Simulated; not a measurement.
All-electron atom: the oxygen ion O4+ in 1s1 2s2 3d1 (not the ground configuration). All-electron calculation, non-relativistic Kohn-Sham, LDA (Slater exchange, Perdew-Wang correlation), spin-polarised, spherical densities, point nucleus; open shells are filled with parallel spins first. Program: a radial shooting solver on a logarithmic mesh with Libxc functionals.

Unscreened Slater integrals over Kohn-Sham orbitals (eV). They are taken over the spin-up orbitals. Empty in this configuration: 2p.

integral,value
"F0(3d,3d)",12.889
"F2(3d,3d)",6.6441
"F4(3d,3d)",4.2938
"F0(3d,2s)",16.244
"G2(3d,2s)",3.9441
"F0(3d,1s)",16.902
"G2(3d,1s)",0.064538
"F0(3d,2p)",16.426
"F2(3d,2p)",4.6834
"G1(3d,2p)",4.2062
"G3(3d,2p)",2.4196
"F0(2s,2s)",28.975
"F0(2s,1s)",40.593
"G0(2s,1s)",3.7555
"F0(2s,2p)",30.785
"G1(2s,2p)",17.638
"F0(1s,1s)",134.12
"F0(1s,2p)",45.887
"G1(1s,2p)",7.9848
"F0(2p,2p)",33.615
"F2(2p,2p)",15.951

Derived for the open shells (J is the average intra-shell exchange parameter used in DFT+U). 3d: Racah B = F2/49 - 5 F4/441 = 0.08691 eV, C = 35 F4/441 = 0.3408 eV, C/B = 3.92, F4/F2 = 0.646, J = (F2 + F4)/14 = 0.7813 eV.

Time and hardware: the calculation behind this took 0.09 s (wall time) on one thread (processor not recorded).
